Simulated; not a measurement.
`C[SiH2]C(Cl)Cl` and `C[SiH2]C(F)Cl` differ in one atom or group.

PBE0-D4/def2-TZVP geometries, multiplicity 1. Each molecule was computed in one conformer, which needn't be the lowest.

```tsv
property	`C[SiH2]C(Cl)Cl`
size of the dipole moment (PBE/def2-TZVPP) / D	1.31
HOMO–LUMO gap (B3LYP/def2-TZVPP) / eV	7.30
HOMO–LUMO gap (PBE/def2-TZVPP) / eV	5.40
HOMO–LUMO gap (PBE0/def2-TZVPP) / eV	7.77
HOMO–LUMO gap (ωB97M-V/def2-TZVPP) / eV	11.93
LUMO energy (PBE/def2-TZVPP) / eV	-1.33
```

(1) What does the change do to each property? (An estimate is asked.)

Answers

(1) Computed: 
```csv
property,`C[SiH2]C(F)Cl`,shift
size of the dipole moment (PBE/def2-TZVPP) / D,1.46,0.15
HOMO–LUMO gap (B3LYP/def2-TZVPP) / eV,7.87,0.57
HOMO–LUMO gap (PBE/def2-TZVPP) / eV,5.97,0.57
HOMO–LUMO gap (PBE0/def2-TZVPP) / eV,8.35,0.58
HOMO–LUMO gap (ωB97M-V/def2-TZVPP) / eV,12.31,0.38
LUMO energy (PBE/def2-TZVPP) / eV,-0.80,0.53
```

With PBE0 the HOMO falls by 0.11 eV and the LUMO rises by 0.48 eV, so the gap widens by about 0.59 eV. PBE moves the HOMO by -0.04 eV and ωB97M-V by -0.14 eV. Dipoles are sizes alone; their direction can turn.

B3LYP here is the variant with VWN-RPA as its local correlation; programs differ in this.

Positive LUMOs are unbound, so they and the gaps depend on the basis.

Wall-clock times of runs on species here (11 atoms): PBE0-D4/def2-TZVPP single point (2 runs), 2.6 to 4.2 s each; wB97M-V/def2-TZVPP single point (2 runs), 10 to 15 s each; PBE0-D4/def2-TZVP relaxation (2 runs), 21 to 24 s each. They ran on 4 threads of Arm Neoverse V1 or Arm Neoverse V2. The hosts were shared with other jobs. The program was a development build.
